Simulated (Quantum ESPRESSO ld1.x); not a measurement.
Rn2+, configuration [Hg] 6p4. All-electron calculation, scalar-relativistic Kohn-Sham, LDA (Slater exchange, VWN5 correlation), spin-polarised, spherical densities, point nucleus; open shells are filled with parallel spins first. Program: ld1.x of Quantum ESPRESSO 7.5.

X-ray form factor f0, the Fourier transform of the density (f0(0) = 84):

| sin(theta)/lambda (1/angstrom) | f0 (electrons) |
|---|---|
| 0.05 | 82.998 |
| 0.1 | 80.277 |
| 0.15 | 76.502 |
| 0.2 | 72.352 |
| 0.25 | 68.270 |
| 0.3 | 64.443 |
| 0.4 | 57.614 |
| 0.5 | 51.706 |
| 0.6 | 46.600 |
| 0.8 | 38.482 |
| 1 | 32.331 |
| 1.25 | 26.270 |
| 1.5 | 21.628 |
| 2 | 16.062 |

Run time: the calculation behind this needed 1.8 s on one thread (processor not recorded).
